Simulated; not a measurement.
`CO[SiH2]N[SiH2]F` + `O[SiH2]F` → `F[SiH2]O[SiH2]F` + `CO[SiH2]N`  (ligand exchange at the Si–N bond)

Gas-phase electronic energies from the program, PBE0-D4/def2-TZVP geometries. CCSD(T)/CBS is the MP2 limit (def2-TZVPP, def2-QZVPP) plus CCSD(T) − MP2 in def2-TZVPP, frozen cores. This one scheme is used for every species. One conformer a species, not always the lowest.

`CO[SiH2]N[SiH2]F`:

Cartesian coordinates in Å:
```
C -0.229 -1.465 -2.344
O -0.232 -0.399 -1.423
Si -0.161 -0.621 0.201
N -0.509 0.864 0.987
Si 0.575 1.881 1.827
F 0.555 1.609 3.405
H -0.507 -1.073 -3.323
H 0.764 -1.921 -2.423
H -0.948 -2.245 -2.065
H -1.155 -1.669 0.560
H 1.201 -1.029 0.634
H -1.471 1.174 0.945
H 1.948 1.599 1.360
H 0.170 3.295 1.658
```

`O[SiH2]F`:

Z-matrix (Å, degrees):
```
Si
F 1 1.596
O 1 1.630 2 111.0
H 1 1.482 2 106.0 3 121.4
H 1 1.474 2 108.2 3 -116.3
H 3 0.958 1 119.1 2 71.8
```

`F[SiH2]O[SiH2]F`:

Z-matrix (Å, degrees):
```
Si
O 1 1.622
F 1 1.593 2 109.2
H 1 1.476 2 108.4 3 117.3
H 1 1.477 2 110.2 3 -118.0
Si 2 1.622 1 153.0 3 46.0
F 6 1.593 2 109.2 1 46.2
H 6 1.476 2 108.4 1 163.6
H 6 1.477 2 110.2 1 -71.8
```

`CO[SiH2]N`:

Z-matrix (Å, degrees):
```
C
O 1 1.406
H 1 1.096 2 111.5
H 1 1.097 2 111.6 3 121.4
H 1 1.092 2 108.5 3 -119.3
Si 2 1.645 1 122.7 3 -65.4
N 6 1.706 2 116.5 1 62.3
H 6 1.489 2 109.1 1 -56.3
H 6 1.479 2 103.1 1 -177.3
H 7 1.005 6 122.3 2 -93.4
H 7 1.006 6 123.2 2 68.6
```

| species | SCS-MP2/def2-QZVPP energy (Eh) |
| --- | --- |
| `CO[SiH2]N[SiH2]F` | -850.69950 |
| `O[SiH2]F` | -465.88194 |
| `F[SiH2]O[SiH2]F` | -855.42267 |
| `CO[SiH2]N` | -461.17912 |

(1) Work out ΔE.

Largest T1 diagnostic among the species: 0.012.

Results:

(1) ΔE = (-855.42267) + (-461.17912) − (-850.69950) − (-465.88194) = -0.02035 Eh = -0.55 eV. CCSD(T)/CBS gives -0.52 eV.

In def2-TZVPP, CCSD(T) changes the Hartree–Fock value by +0.15 eV (the triples alone add +0.03 eV) and MP2 changes it by +0.15 eV.

Wall times of runs on species here (6 to 14 atoms): PBE0-D4/def2-TZVPP single point (4 runs), 1.4 to 3.9 s each on 2 to 4 threads, plus one NVIDIA H100 GPU for one of the runs; CCSD(T)/def2-TZVPP single point (4 runs), 5.5 s to 3 min each on 2 to 4 threads, plus one NVIDIA H100 GPU for 2 of the runs; CCSD(T)/def2-QZVPP single point, 20 s on one NVIDIA H100 GPU, with 2 threads; PBE0-D4/def2-TZVP vibrational analysis (2 runs), 38 s to 2.6 min each on 2 to 4 threads. The processor was AMD EPYC 7R13 (where recorded). Some hosts and some GPUs were shared, so the times are rough. The program was a development build.
